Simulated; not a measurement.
Minus the highest occupied eigenvalue as an estimate of the ionisation energy, Es80+ to Es98+. The LB94 potential has the -1/r tail that LDA and GGA lack but no energy functional. All-electron calculation, non-relativistic Kohn-Sham, LB94 model potential, spin-polarised, spherical densities, point nucleus; open shells are filled with parallel spins first (spin-orbit coupling, left out, can overturn this in heavy ions); relativity is left out, which matters for an element this heavy. Program: a radial shooting solver on a logarithmic mesh with Libxc functionals.

| species | configuration | HOMO | -e(HOMO) (eV) | <r> (bohr) | IE, NIST (eV) | kind |
|---|---|---|---|---|---|---|
| Es80+ | [Ar] 3d1 | 3d up | 10680.4 | 0.119 | 11010 | theory |
| Es81+ | [Ar] | 3p | 11205.8 | 0.139 | 11570 | theory |
| Es82+ | [Ne] 3s2 3p5 | 3p down | 11371.3 | 0.139 | 11740 | theory |
| Es83+ | [Ne] 3s2 3p4 | 3p down | 11536.7 | 0.138 | 11930 | theory |
| Es84+ | [Ne] 3s2 3p3 | 3p up | 11729.8 | 0.138 | 12110 | theory |
| Es85+ | [Ne] 3s2 3p2 | 3p up | 11897.8 | 0.137 | 13810 | theory |
| Es86+ | [Ne] 3s2 3p1 | 3p up | 12065.7 | 0.137 | 14030 | theory |
| Es87+ | [Ne] 3s2 | 3s | 12409.2 | 0.145 | 14460 | theory |
| Es88+ | [Ne] 3s1 | 3s up | 12576.1 | 0.145 | 14700 | theory |
| Es89+ | [Ne] | 2p | 28962 | 0.0528 | 29700 | theory |
| Es90+ | [He] 2s2 2p5 | 2p down | 29394 | 0.0526 | 30100 | theory |
| Es91+ | [He] 2s2 2p4 | 2p down | 29821 | 0.0524 | 30700 | theory |
| Es92+ | [He] 2s2 2p3 | 2p up | 30359 | 0.0521 | 31100 | theory |
| Es93+ | [He] 2s2 2p2 | 2p up | 30799 | 0.0519 | 37400 | theory |
| Es94+ | [He] 2s2 2p1 | 2p up | 31235 | 0.0517 | 38100 | theory |
| Es95+ | [He] 2s2 | 2s | 31853 | 0.0616 | 38900 | theory |
| Es96+ | [He] 2s1 | 2s up | 32250 | 0.0614 | 39451 | theory |
| Es97+ | [He] | 1s | 131438 | 0.0152 | 154344 | theory |
| Es98+ | 1s1 | 1s up | 133113 | 0.0152 | 156927 | theory |

Reference values: NIST Atomic Spectra Database (exp. = measured, semi-emp. = semi-empirical, theory = theoretical value adopted there). Relativity is left out here, which matters for elements this heavy. Open shells are spherical and high-spin; term and fine-structure splittings are not resolved. For the highly charged ions the gap to NIST does not measure LB94 alone. Relativity, which these runs lack, binds the s electron of Es98+ more strongly by about 24000 eV (Dirac minus Schroedinger energy of a one-electron ion with the same level; inner penetration adds to it), while NIST minus -e(HOMO) is 23814 eV. Steps in the NIST column where removal passes from j = l + 1/2 to j = l - 1/2 have no counterpart in these runs.

Cost: 19 timed runs behind this needed 0.04 to 0.14 s of wall time each (median 0.08 s), on one thread (processor not recorded).
